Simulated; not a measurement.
Values are calculated unless marked as measured or tabulated.
Coulomb parameter of the 5f shell of the curium ion Cm3+ in the model configuration [Rn] 5f5 6d2, as a second difference U = [E(n + 0.5) + E(n - 0.5) - 2 E(n)] / (0.5)^2 with all orbitals relaxed. "Bare": the charge of the atom changes with n. "Screened": the 6d shell takes up the change at fixed total charge, which measures U(5f,5f) + U(6d,6d) - 2 U(5f,6d). Level of theory: scalar-relativistic Kohn-Sham, PBE, spin-unpolarised, spherical densities, finite nucleus; Fermi nuclear charge, rms radius 5.8153 fm (a radial shooting solver on a logarithmic mesh with Libxc functionals).

case              configuration  E - E(n) (eV)
start              [Rn] 5f5 6d2          0.000
bare +0.5        [Rn] 5f5.5 6d2        -17.785
bare -0.5        [Rn] 5f4.5 6d2         21.627
screened +0.5  [Rn] 5f5.5 6d1.5         -6.233
screened -0.5  [Rn] 5f4.5 6d2.5          6.972

U(bare) = 15.367 eV, U(screened by 6d) = 2.956 eV, against the Slater integral F0(5f,5f) = 21.939 eV with frozen orbitals.

Timing: 5 timed runs behind this took 0.19 s of wall time each, on one thread (processor not recorded).
